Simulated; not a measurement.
Reaction (ligand exchange at the Si–C bond): `C[SiH](F)CS` + ethanol → `CCO[SiH](C)F` + CH₃SH

Isolated molecules relaxed with PBE0-D4/def2-TZVP; ΔE leaves out vibrations. CCSD(T)/CBS adds triple-zeta CCSD(T) − MP2 to the extrapolated MP2 energy (def2 sets, frozen cores). This one scheme is used for every species. DFT in def2-TZVPP. B3LYP here is the variant with VWN-RPA as its local correlation; programs differ in this. Each species was taken in one conformer, which may not be the lowest.

```
             level  ΔE (kJ/mol)  difference from CCSD(T)/CBS
            PBE-D4        -99.5                         12.3
         r2SCAN-D4       -111.3                          0.5
               PBE       -101.2                         10.6
              PBE0       -105.1                          6.7
             B3LYP       -117.4                         -5.6
   CCSD/def2-TZVPP       -115.6                         -3.8
CCSD(T)/def2-TZVPP       -112.8                         -1.0
     HF/def2-QZVPP       -134.2                        -22.4
SCS-MP2/def2-QZVPP       -117.1                         -5.3
    CCSD/CBS(def2)       -114.5                         -2.7
       CCSD(T)/CBS       -111.8                            0
```

Largest T1 diagnostic among the species: 0.011.

From PBE to PBE0 (25 % exact exchange), in def2-TZVPP and without D4, ΔE moves by −3.9 kJ/mol. In def2-TZVPP, CCSD(T) changes the Hartree–Fock value by +19.7 kJ/mol (the triples alone add +2.7 kJ/mol) and MP2 changes it by +19.3 kJ/mol.

CCSD(T)/CBS has its own doubt, a few kJ/mol and more with outer-core shells, so smaller differences from it don't rank the levels.

Wall-clock times of runs on species here (6 to 15 atoms): PBE-D4/def2-TZVPP single point (4 runs), 0.4 to 4.5 s each on 2 to 4 threads, plus one NVIDIA H100 GPU for one of the runs; PBE0-D4/def2-TZVP vibrational analysis (2 runs), 7.5 to 63 s each on 2 to 4 threads. They ran on various AMD EPYC, Arm Neoverse and Intel Xeon processors (where recorded). Some hosts and some GPUs were shared, and the program was a development build.
